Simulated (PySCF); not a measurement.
Estimate the missing entries of this data sheet.

Species: C8H6O2.
Cartesian coordinates in Å at the GFN2-xTB level; atoms count from 1:
```xyz
16
C8H6O2 angstrom
C      2.7930   -0.1939   -0.0190
C      2.4477   -0.0270    1.2864
O      1.1155    0.0794    1.4181
C      0.5814   -0.0194    0.1787
C     -0.8472    0.0610    0.0209
C     -1.5862   -0.0223   -1.1963
C     -2.8923    0.1061   -0.8493
O     -3.0220    0.2620    0.4787
C     -1.7879    0.2348    1.0026
C      1.5808   -0.1898   -0.7449
H      3.7808   -0.3057   -0.4161
H      3.0334    0.0310    2.1820
H     -1.1883   -0.1590   -2.1795
H     -3.7911    0.1037   -1.4337
H     -1.6907    0.3455    2.0635
H      1.4655   -0.2977   -1.8036
```

```tsv
property	level	value
point group of the GFN2-xTB geometry	GFN2-xTB	?
rotational constants A, B, C of the GFN2-xTB geometry	GFN2-xTB	?
dipole moment	PBE0/pcSseg-1	1.02 D
HOMO energy	PBE0/pcSseg-1	?
LUMO energy	PBE0/pcSseg-1	-0.49 eV
13C chemical shifts (computed TMS as zero) by class	GIAO PBE0/pcSseg-1	?
1H chemical shifts (computed TMS as zero) by class	GIAO PBE0/pcSseg-1	7.97 (H15), 7.48 (H14), 7.48 (H12), 6.90 (H13), 6.82 (H16), 6.75 (H11) ppm
isotropic shieldings of nuclei other than C and H, by class	GIAO PBE0/pcSseg-1	?
```

Gas-phase values; electronic properties from PySCF, density fitting. The structure is a single GFN2-xTB conformer in the gas phase; no vibrational or solvent corrections.

(1) What is the point group of the GFN2-xTB geometry?

(2) What is the HOMO energy?

(3) The isotropic shieldings of nuclei other than C and H, by class?

(4) Give the rotational constants A, B, C of the GFN2-xTB geometry.

(5) The 13C chemical shifts (computed TMS as zero) by class?

## Answers

(1) Cs.

(2) -5.96 eV.

(3) 40 (O8), 45 (O3) ppm.

(4) 4.722, 0.850, 0.720 GHz.

(5) 154.7 (C4), 147.9 (C7), 145.5 (C2), 143.1 (C9), 125.3 (C5), 118.2 (C1), 114.0 (C6), 112.6 (C10) ppm.

The dipole equals about 3.4 × 10⁻³⁰ C·m (1 D = 3.33564 × 10⁻³⁰ C·m). The rotational constants make it an asymmetric top with κ = (2B − A − C)/(A − C) = -0.94, nearer the prolate limit (−1). With B = h/(8π²I), that is 505.379 GHz u Å² over I, the principal moments of inertia are 107.0, 594.4 and 701.4 u Å² (most abundant isotopes).

Timing: the PBE0/pcSseg-1 NMR shielding run behind this (16 atoms in its input) took 25 s on one thread (processor not recorded).
